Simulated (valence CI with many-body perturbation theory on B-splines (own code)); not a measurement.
## Md19+: key properties

Level of theory: relativistic CI+MBPT: four valence electrons over a frozen Dirac-Fock core [Xe] 4f14 5d10, radial functions for each j: 7 s, 7 p, 7 d, 7 f, 4 g, 2 h, with the one-electron correlation potential Σ1, the two-electron term Σ2, the three-electron term Σ3, Breit, model QED; selected CI, second order for the rest, scaled by the run's own slope (own B-spline code, finite nucleus).

No measured spectrum was set against this ion. As an estimate, terms of the open shell hold to a few per cent of their energy, and close levels can change places; configurations with another count of f electrons can be misplaced by thousands of cm⁻¹.

Levels are named by their leading jj configuration (3d3/2^4 stands for four electrons in 3d with j = 3/2), which in mixed levels can hold well under half, so a name can repeat and another be missing.

Rates and lifetimes use the calculated energies. Strong lines usually hold to 10 to 20 %, long lifetimes can be off by a factor of two.

Q: What is the ground level?

A: (5f5/2^2 6s^2) J=4, composition 82 % 5f²6s² ³H + 15 % 5f²6s² ¹G, g = 0.835.

Q: Name the longest-lived excited levels whose lifetime is computed, and their main decay.

A: (5f5/2^2 6s^2) J=2 at 1.283 eV lives 1380 s, mostly by E2 to (5f5/2^2 6s^2) J=4; (5f5/2^2 6s^2) J=0 at 5.049 eV lives 1.61 s, mostly by E2 to (5f5/2^2 6s^2) J=2; (5f5/2^2 5f7/2 6s) J=8 at 25.795 eV lives 27.3 ms, mostly by M1 to (5f5/2^2 5f7/2 6s) J=7.

Q: What is the ionisation energy?

A: 397.98 eV; NIST lists 412 ± 21 eV (theoretical).

Q: Where does the other parity begin?

A: At (5f5/2^3 6s) J=4, 19.631 eV.

Q: Among levels below 54.715 eV, which E1 lines absorb most strongly from the ground level?

A: to (5f5/2^2 6s 6p1/2) J=4 at 37.97 nm, f = 0.0522; to (5f5/2^2 6s 6p1/2) J=5 at 39.38 nm, f = 0.0443; to (5f5/2^2 6s 6p1/2) J=3 at 38.09 nm, f = 0.0287.

Q: How well does LS coupling describe the low levels?

A: Among the lowest 20 levels the leading LS term, summed over configurations, holds 69 % on average. For single configurations the figures are 68 % in LS and 90 % in jj coupling. Terms mix most in the J = 4 level at 15.765 eV, where the leading one holds 43 %.

The calculation behind this needed 6.8 min of wall time on one thread of Intel Xeon at 2.3 GHz. The host was shared with other jobs.
